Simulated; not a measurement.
Question: Md52+, configuration [Kr] 4d10 4f3. Calculated with a radial shooting solver on a logarithmic mesh with Libxc functionals: scalar-relativistic Kohn-Sham, PBE, spin-polarised, spherical densities, point nucleus; open shells are filled with parallel spins first (spin-orbit coupling, left out, can overturn this in heavy ions). Some entries of the table are withheld. Estimate them.

| orbital | occ. | eigenvalue (eV) | r(max) (bohr) |
|---|---|---|---|
| 1s down | 1 | -149234.5 | 0.006740 |
| 1s up | 1 | -149234.5 | 0.006740 |
| 2s up | 1 | -30996.25 | 0.04142 |
| 2s down | 1 | -30996.03 | 0.04142 |
| 2p up | 3 | -25230.26 | 0.03660 |
| 2p down | 3 | -25230.03 | 0.03660 |
| 3s up | 1 | -9891.141 | 0.1180 |
| 3s down | 1 | -9885.173 | 0.1179 |
| 3p up | 3 | -8318.340 | 0.1233 |
| 3p down | 3 | -8311.699 | 0.1232 |
| 3d up | 5 | -7178.537 | 0.1012 |
| 3d down | 5 | -7173.369 | 0.1012 |
| 4s up | 1 | -4265.343 | 0.2553 |
| 4s down | 1 | -4256.961 | 0.2553 |
| 4p up | 3 | -3715.608 | 0.2746 |
| 4p down | 3 | -3708.137 | 0.2747 |
| 4d up | 5 | -3267.803 | 0.2723 |
| 4d down | 5 | -3260.289 | 0.2724 |
| 4f up | 3 | -2868.347 | 0.2244 |
| 4f down | 0 | -2858.986 | 0.2246 |
| 5s up | 0 | (1) | 0.4714 |
| 5s down | 0 | (2) | 0.4719 |
| 5p up | 0 | (3) | 0.5084 |
| 5p down | 0 | (4) | 0.5089 |

Answer: 
(1) 5s up eigenvalue (eV): -2338.387
(2) 5s down eigenvalue (eV): -2334.689
(3) 5p up eigenvalue (eV): -2103.467
(4) 5p down eigenvalue (eV): -2100.259

Timing: the calculation behind this took 0.24 s of wall time on one thread (processor not recorded).
